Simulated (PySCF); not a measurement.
Someone meant to run CASSCF(9,7)/STO-3G in PySCF on Cl₄Se, charge -1, doublet, at a GFN2-xTB geometry (a state made from the parent by changing its charge; the spin is typed, not shown lowest) (a gas-phase anion, which may not be bound at this level).

The PySCF input:
```python
from pyscf import gto, scf, mcscf
import numpy

mol = gto.Mole()
mol.atom = '''
    Se    0.02493751   -0.03718015    0.54751049
    Cl    0.92916879   -1.14672013   -1.02383071
    Cl    1.87793167    1.38190221    0.62260334
    Cl   -1.09425788    1.37819015   -1.28386552
    Cl   -1.76271761   -1.53901194    0.59007193
'''
mol.basis = 'sto-3g'
mol.charge = -1
mol.spin = 1
mol.verbose = 3
mol.build()

mf = scf.ROHF(mol)
mf.kernel()
mc = mcscf.CASSCF(mf, 55, 9)
mc.fix_spin_(ss=0.75)
mc.kernel()
occ = numpy.linalg.eigvalsh(mc.fcisolver.make_rdm1(mc.ci, mc.ncas, mc.nelecas))[::-1]
ss = mc.fcisolver.spin_square(mc.ci, mc.ncas, mc.nelecas)[0]
print('natural occupations', occ.round(4), ' <S^2>', round(ss, 4))
```

Output, abridged:

```
converged SCF energy = -4191.80673923959
Traceback (most recent call last):
  File "input.py", line 22, in <module>
  File "site-packages/pyscf/mcscf/mc1step.py", line 870, in kernel
  File "site-packages/pyscf/mcscf/casci.py", line 878, in check_sanity
AssertionError
```

### Question
Diagnose this run.

### Answer
The active space reaches past the basis. The run stops with an error: `AssertionError`. Mend: 7 orbitals.
```diff
 mf.kernel()
-mc = mcscf.CASSCF(mf, 55, 9)
+mc = mcscf.CASSCF(mf, 7, 9)
 mc.fix_spin_(ss=0.75)
```
The mended run converges to -4191.85437 Eh.
